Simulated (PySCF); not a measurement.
# Assigning NMR signals

Cartesian coordinates in Å; atom numbers follow the order of the lines, from 1:
```xyz
18

C     3.548   -0.177   -0.043
C     2.272    0.166    0.086
C     1.223   -0.488   -0.728
O     1.475   -1.285   -1.609
C    -0.182   -0.113   -0.410
C    -0.628    0.086    0.839
C    -2.067    0.351    0.992
O    -2.602    0.589    2.054
Si   -2.864    0.242   -0.764
C    -1.151   -0.051   -1.552
H     4.334    0.286    0.529
H     3.832   -0.950   -0.740
H     1.954    0.939    0.769
H    -0.006    0.034    1.719
H    -3.481    1.502   -1.170
H    -3.761   -0.903   -0.886
H    -0.847    0.749   -2.230
H    -1.058   -0.971   -2.131
```

- structure optimised with GFN2-xTB
- shieldings: GIAO PBE0/pcSseg-1
- code: PySCF
- equivalent nuclei averaged, relativity neglected, one computed conformer, isolated molecule

Chemical shifts δ = σref − σ; TMS for 13C (σ = 186.93 ppm), 1H (σ = 31.72 ppm), all at this level.

Task: Assign these signals to the numbered atoms. 13C{1H} NMR (computed): δ 241.2, 198.2, 180.3, 146.8, 142.8, 139.9, 12.8.

Result: 
241.2 → C7, carbonyl carbon
198.2 → C3, ketone carbonyl carbon: the double bond to the heteroatom, with no lone-pair donor beside it, deshields it most
180.3 → C5, β carbon of a C=C–C=O unit: conjugation with the carbonyl draws π density from the β position
146.8 → C6, β carbon of a C=C–C=O unit
142.8 → C1, β carbon of a C=C–C=O unit
139.9 → C2, α carbon of a C=C–C=O unit: the olefinic region
12.8 → C10, allylic sp3 CH2 bonded to Si

Task: Assign these signals to the numbered atoms. 1H NMR (400 MHz, computed): δ 7.23 (m, 1H), 7.01 (m, 1H), 6.59 (s, 1H), 6.38 (m, 1H), 4.18 (m, 2H), 2.31 (m, 2H).

Result: 
| δ (ppm) | atoms | environment | reason |
| --- | --- | --- | --- |
| 7.23 | H12 | hydrogen on a β carbon of a C=C–C=O unit | attached to an sp2 carbon and in the plane of the double bond |
| 7.01 | H13 | hydrogen on an α carbon of a C=C–C=O unit | olefinic region |
| 6.59 | H14 | hydrogen on a β carbon of a C=C–C=O unit | attached to an sp2 carbon and in the plane of the double bond |
| 6.38 | H11 | hydrogen on a β carbon of a C=C–C=O unit | – |
| 4.18 | H15/H16 | hydrogen on a silicon bonded to 2 C, in a 5-membered ring | – |
| 2.31 | H17/H18 | hydrogen on an allylic sp3 CH2 bonded to Si | allylic position |

Shifts are as computed. Against solution values, carbons near 30 ppm lie about +3 ppm off and those near 130 ppm about +5 ppm. Of 1211 compounds with measured shifts, 218 miss one by over three times the rms of a fit or turn the order of signals round; such compounds aren't used in these exercises. Multiplicities follow the n + 1 count of equivalent neighbours, as no J values were calculated; m marks all less simple cases, F and P coupling included.

Timing: the PBE0/pcSseg-1 NMR shielding run behind this (18 atoms in its input) took 87 s of wall time on one thread of Intel Xeon at 2.7 GHz, with a peak memory of 0.96 GiB. The host was shared with other jobs, which can slow a run.
